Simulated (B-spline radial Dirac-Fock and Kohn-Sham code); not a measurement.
**X-ray scattering factor of Bk⁷⁰⁺**

System: the Bk⁷⁰⁺ ion, [Ar] 3d9.

Calculated with a radial atomic solver, using Dirac-Fock densities. f₀ is the Fourier transform of the spherical electron density, S the Waller-Hartree incoherent function, and s = sin θ/λ.

| s (Å⁻¹) | f₀ | S |
| --- | --- | --- |
| 0 | 27.000 | 0.000 |
| 0.07 | 26.987 | 0.011 |
| 0.08 | 26.983 | 0.014 |
| 0.1 | 26.974 | 0.023 |
| 0.13 | 26.956 | 0.038 |
| 0.16 | 26.933 | 0.058 |
| 0.21 | 26.885 | 0.099 |
| 0.26 | 26.824 | 0.152 |
| 0.33 | 26.717 | 0.243 |
| 0.41 | 26.565 | 0.374 |
| 0.51 | 26.330 | 0.574 |
| 0.65 | 25.923 | 0.919 |
| 0.81 | 25.353 | 1.399 |
| 1.02 | 24.453 | 2.149 |
| 1.28 | 23.137 | 3.225 |
| 1.6 | 21.300 | 4.694 |
| 2.01 | 18.766 | 6.664 |
| 2.53 | 15.584 | 9.083 |
| 3.17 | 12.162 | 11.713 |
| 3.99 | 8.968 | 14.444 |
| 5 | 6.699 | 17.009 |
| 6.28 | 5.329 | 19.389 |
| 7.89 | 4.345 | 21.481 |

f₀ starts at the number of electrons, 27, and has fallen to half at s ≈ 2.92 Å⁻¹. The sum of ⟨r²⟩ over the electrons is 0.3554 bohr².
